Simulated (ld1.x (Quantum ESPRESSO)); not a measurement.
Logarithmic derivatives: Zr, TM

- Element: Zr (Z = 40)
- Generator: ld1.x (Quantum ESPRESSO) 7.5
- Type: norm-conserving Troullier–Martins (Kleinman–Bylander form)
- Functional: PBEsol
- Relativity: scalar-relativistic
- Frozen core: [Kr]
- Valence charge: 4
- Reference configuration: 4d2 5s2 5p0
- Partial waves: 5s (bound): rc 2.40 bohr; 5p (bound, empty): rc 3.25 bohr; 4d (bound): rc 1.90 bohr
- Local potential: all-electron potential smoothed inside 1.60 bohr (lloc = -1)
- Core correction: Bessel-smoothed model core inside 1.54 bohr

The phase is arctan(r·u′/u) with u = r·R(r), unwrapped; energies in Ry, scanned from -2 to 5 Ry. A pole is an energy at which the radial function vanishes at the test radius. The pseudo phase is shifted by a multiple of π to meet the all-electron one at the reference energy, and phase errors are pseudo minus all-electron; the curves can meet again beyond the range given. Levels narrower than the energy grid can be missing from the lists of poles.

Problem. For each channel, where are the poles, and over which energies does the pseudopotential scatter like the atom?

Solution.

| channel | radius (bohr) | reference energy (Ry) | poles, all-electron | poles, pseudo | unbroken range about the reference energy with phases within 0.05 rad | phase error 1 Ry above the reference energy (rad) |
| --- | --- | --- | --- | --- | --- | --- |
| s | 3.55 | -0.33 | 0.70 | 0.61, 2.43 | below 0.9 | -0.026 |
| p | 3.55 | -0.11 | 1.46 | 1.29, 4.62 | below 1.6 | -0.023 |
| d | 3.55 | -0.27 | -0.06, 2.98 | -0.06, 2.96 | below 4.8 | -0.001 |

Note: ghost states, extra bound levels that the all-electron valence spectrum of the same l lacks: s at -76.8 eV, p at -28.6 eV. A true bound ghost makes a file unfit for plane-wave use.

Phases in the d channel:

| E (Ry) | all-electron | pseudo |
| --- | --- | --- |
| -2.00 | 1.365 | 1.365 |
| -1.52 | 1.331 | 1.331 |
| -1.04 | 1.264 | 1.264 |
| -0.56 | 1.001 | 1.001 |
| -0.08 | -1.553 | -1.553 |
| 0.40 | -1.845 | -1.846 |
| 0.88 | -2.212 | -2.214 |
| 1.36 | -3.728 | -3.738 |
| 1.84 | -4.435 | -4.438 |
| 2.32 | -4.607 | -4.609 |
| 2.80 | -4.690 | -4.691 |
| 3.28 | -4.748 | -4.751 |
| 3.76 | -4.806 | -4.810 |
| 4.24 | -4.885 | -4.893 |
| 4.72 | -5.060 | -5.089 |

Run time: the run behind this needed 1.8 s of wall time on one thread (processor not recorded).
